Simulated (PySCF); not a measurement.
Job file and geometry (Å, from GFN2-xTB) of an NMR shielding run on `FB(Br)[C@H]1CBCC1`, C4H8B2BrF, GIAO PBE0/pcSseg-1 NMR shielding, non-relativistic, gas phase in PySCF; density fitting, a coarse starting grid and PySCF grid level 2 are the driver's defaults:

```
$ OMP_NUM_THREADS=1 python probes_run.py task.json out

{"job": {"kind": "nmr", "xc": "PBE0", "basis": "pcSseg-1"}, "charge": 0, "multiplicity": 1}
F      2.717127    -0.541129    -0.546820
B      2.143520     0.151402     0.417608
Br     3.322438     0.963116     1.641543
C      0.574575     0.292800     0.480120
C      0.009105     1.027679    -0.772322
B     -1.469412     0.508090    -0.923978
C     -1.616272    -0.717786     0.045982
C     -0.181608    -1.054613     0.482397
H      0.249640     0.857064     1.362062
H      0.152082     2.106205    -0.698615
H      0.565981     0.710840    -1.661581
H     -2.283439     0.956521    -1.627141
H     -2.190564    -0.391657     0.919249
H     -2.134904    -1.595200    -0.339191
H      0.270696    -1.726609    -0.250202
H     -0.136565    -1.537778     1.459476
```

Question: What does the program print?

Answer: 
```
coarse grid: 63488 points
cycle   1  E = -2879.9955985345  dE = -2.667e-01  |g| = 8.842e-01  |ddm| = 3.622e+00
cycle   2  E = -2879.9483598800  dE =  4.724e-02  |g| = 8.690e-01  |ddm| = 9.613e-01
cycle   3  E = -2880.0665818131  dE = -1.182e-01  |g| = 2.148e-01  |ddm| = 7.007e-01
cycle   4  E = -2880.0737045939  dE = -7.123e-03  |g| = 4.392e-02  |ddm| = 1.436e-01
cycle   5  E = -2880.0739669807  dE = -2.624e-04  |g| = 1.347e-02  |ddm| = 3.924e-02
cycle   6  E = -2880.0740061486  dE = -3.917e-05  |g| = 1.959e-03  |ddm| = 1.267e-02
cycle   7  E = -2880.0740067473  dE = -5.987e-07  |g| = 6.372e-04  |ddm| = 2.177e-03
final grid: 134904 points
cycle   8  E = -2880.0739769248  dE = -3.821e-08  |g| = 7.243e-04  |ddm| = 2.077e-03
cycle   9  E = -2880.0739768656  dE =  5.919e-08  |g| = 8.631e-04  |ddm| = 1.411e-03
cycle  10  E = -2880.0739770480  dE = -1.824e-07  |g| = 8.641e-05  |ddm| = 7.846e-04
cycle  11  E = -2880.0739770491  dE = -1.127e-09  |g| = 9.072e-06  |ddm| = 7.544e-05
cycle  12  E = -2880.0739770491  dE = -1.000e-11  |g| = 4.862e-06  |ddm| = 1.195e-05
converged SCF energy = -2880.0739770491

GIAO shielding tensors (ppm)
atom      isotropic    diamagn.    paramagn.     s11        s22        s33       span
  0 F      188.472     467.407    -278.935     17.447    129.704    418.265    400.817
  1 B       46.329     190.237    -143.908     -8.556     70.319     77.222     85.778
  2 Br    2270.998    3124.366    -853.369   1700.686   2414.883   2697.425    996.739
  3 C      145.523     254.756    -109.233    119.168    145.450    171.952     52.784
  4 C      149.429     252.224    -102.795    138.294    147.031    162.962     24.669
  5 B        5.573     189.265    -183.692    -67.428    -28.689    112.836    180.264
  6 C      151.487     252.259    -100.772    138.277    150.119    166.067     27.790
  7 C      153.441     248.897     -95.455    124.790    159.970    175.564     50.774
  8 H       29.918      33.666      -3.749     26.441     28.682     34.630      8.190
  9 H       29.594      30.305      -0.711     24.340     28.757     35.687     11.348
 10 H       30.622      30.825      -0.203     25.152     29.967     36.748     11.596
 11 H       23.363      29.069      -5.706     18.206     25.113     26.770      8.564
 12 H       30.631      30.029       0.601     24.916     28.914     38.062     13.145
 13 H       29.587      29.488       0.099     24.463     28.046     36.252     11.789
 14 H       30.165      32.120      -1.955     24.360     30.770     35.364     11.004
 15 H       29.470      31.236      -1.766     23.860     29.038     35.513     11.653
```

Relativistic effects, spin–orbit coupling among them, are left out; they matter for Br and for the light atoms bonded to it.

Size and cost of the density-fitted run: 200 basis functions, 27 s wall time on 1 thread of an Arm Neoverse V2, shared host; peak memory 1 GiB.
